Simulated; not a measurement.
Two structures of CH$_{10}$BNSi, singlet, reached by relaxing down either side of one saddle point (PBE0-D4/def2-TZVP). Energies are electronic, without zero-point energy. Program: an electronic-structure code. Basis: def2-TZVPP and def2-QZVPP. Cores are frozen in the correlated methods. Extrapolation: Hartree–Fock as exp(−7.88 √X), correlation as X^−2.97. First:

B1  (-0.877, -0.145, 0.678)
Si2  (0.329, -1.766, 0.633)
H3  (-1.856, -0.263, -0.028)
H4  (-1.174, 0.110, 1.827)
H5  (0.732, 1.310, 0.718)
N6  (-0.088, 1.163, 0.136)
C7  (0.313, 1.106, -1.279)
H8  (0.662, -2.307, -0.727)
H9  (1.675, -1.487, 1.246)
H10  (-0.240, -2.914, 1.397)
H11  (-0.690, 1.969, 0.285)
H12  (0.992, 0.265, -1.415)
H13  (-0.578, 0.928, -1.879)
H14  (0.800, 2.031, -1.593)
(Å)

Second:

```
atom    x (Å)    y (Å)    z (Å)
  B1  -1.7606   0.3456   0.1693
 Si2   1.2611  -1.5992   1.0596
  H3  -2.2183  -0.3560  -0.6875
  H4  -2.2323   0.4049   1.2676
  H5   1.8915  -0.2646   1.2302
  N6  -0.6449   1.1125  -0.1188
  C7   0.0574   1.1873  -1.3787
  H8   0.9043  -1.7991  -0.3669
  H9   2.2325  -2.6461   1.4717
 H10   0.0479  -1.6932   1.9075
 H11  -0.2575   1.7050   0.5996
 H12  -0.4124   0.5056  -2.0873
 H13   0.0238   2.1980  -1.7969
 H14   1.1075   0.8994  -1.2695
```

(1) Which bonds change from the first to the second?

(2) Give the saddle point's structure and its height above each. (Judge from chemistry; the value comes from the calculation.)

The T1 diagnostic stays at or below 0.013.

Answers

(1) BSiH₅ ([BH2][SiH3]) + CH₅N ([CH3][NH2]) → CH₆BN ([BH2][NH][CH3]) + SiH₄; bonds formed: Si2–H5; dative contacts that become bonds: B1–N6; bonds broken: B1–Si2, H5–N6.

(2) By the calculation: 1.901 eV above the first and 2.129 eV above the second (CCSD(T) at an estimated basis limit (MP2 extrapolated from triple and quadruple zeta, plus CCSD(T) − MP2 in triple zeta)).
```
14
angstrom
B -0.8068 -0.0721 0.5164
Si 0.5817 -1.7447 0.9080
H -1.4611 -0.6605 -0.3061
H -1.2613 0.0558 1.6203
H 0.5552 0.0333 0.4607
N -0.0457 1.1851 -0.0014
C 0.0276 1.4199 -1.4216
H 1.2271 -2.3551 -0.2882
H 1.6226 -1.6213 1.9692
H -0.4864 -2.6518 1.3964
H -0.1204 2.0069 0.5745
H 0.4158 0.5254 -1.9175
H -0.9549 1.6344 -1.8623
H 0.7066 2.2449 -1.6486
```

Labels in which every atom is bracketed show which atoms are joined, not bond orders.

For scale, one of the runs: CCSD(T)/def2-TZVPP, 275 basis functions, launched by `dft run in.yaml --threads 4 --pin off --events-out ev --progress --plain --max-ram 9574MiB`. Hardware: 4 CPU threads of an Arm Neoverse V1, shared host. Wall time 2.7 min; peak host memory 7.4 GiB.
